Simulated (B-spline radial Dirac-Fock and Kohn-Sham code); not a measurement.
## Ionisation of each subshell: Db³³⁺

System: Db³³⁺ in the configuration [Xe] 4f14 5d4 (predicted ground configuration); nuclear rms radius 5.9599 fm (A = 268).

Method: ΔSCF Dirac-Fock with Breit, self-energy and vacuum polarisation, finite nucleus, configuration average. Computed with a radial finite-basis atomic code. The model has no electron correlation. Energies are counted from the vacuum level.

All terms are in eV, carry their sign (relaxation lowers the binding energy) and add up to the binding energy; ⟨r⟩ is the mean radius of the orbital in the initial state.

```csv
subshell,−ε (Koopmans),relaxation,Breit,self-energy,vacuum polarisation,binding energy,⟨r⟩ (bohr)
K,163063.5,-103.03,-772.40,-600.32,186.03,161773.8,0.011
L1,33168.5,-54.83,-103.96,-108.63,33.41,32934.5,0.045
L2,32162.3,-61.91,-172.48,-18.21,6.48,31916.1,0.036
L3,24584.3,-52.40,-80.83,-10.04,-0.90,24440.1,0.048
M1,9559.6,-25.86,-22.23,-25.47,8.02,9494.1,0.119
M2,9094.5,-27.81,-36.81,-4.99,1.74,9026.6,0.111
M3,7271.0,-22.94,-16.34,-2.86,-0.29,7228.5,0.133
M4,6559.9,-26.96,-15.54,1.38,-0.33,6518.5,0.114
M5,6226.3,-25.47,-10.49,0.59,-0.30,6190.6,0.120
N1,3378.4,-7.67,-5.96,-7.20,2.29,3359.9,0.256
N2,3157.7,-8.00,-9.77,-1.29,0.49,3139.1,0.252
N3,2639.7,-5.97,-3.90,-0.72,-0.10,2629.0,0.290
N4,2295.9,-6.55,-3.34,0.43,-0.11,2286.3,0.282
N5,2205.7,-6.00,-2.02,0.22,-0.10,2197.8,0.293
N6,1757.2,-7.18,-0.87,0.43,-0.08,1749.6,0.272
N7,1731.5,-6.87,-0.25,0.34,-0.08,1724.6,0.277
O1,1504.6,-1.16,-1.92,-2.25,0.72,1500.0,0.495
O2,1401.0,-1.20,-2.98,-0.38,0.15,1396.6,0.502
O3,1239.1,-0.84,-1.18,-0.21,-0.04,1236.9,0.562
"O4,5",1073.7,-0.74,-0.71,0.10,-0.03,1072.3,0.596
```

For the deepest level, K (1s), the Breit terms make up -0.477 % of the binding energy, QED -0.256 % and orbital relaxation -0.064 %.

Spin-orbit splittings: 2p 7476.0 eV, 3p 1798.1 eV, 3d 327.9 eV, 4p 510.1 eV, 4d 88.56 eV, 4f 24.94 eV, 5p 159.7 eV.

Going to the tabulated ground configuration of the next ion removes an electron from O4,5 (5d), computed at 1072.3 eV. NIST lists 1089 ± 5 eV as the ionisation energy of this species (theoretical), +16.70 eV from the computed value. Where a p, d or f shell is open in either ion the computed value averages over both j values and all terms, while the table refers to the lowest levels; that difference holds spin-orbit splitting (largest in heavy or highly charged ions), term energies where several electrons share open shells, and correlation, and it can reach 10 % or more.
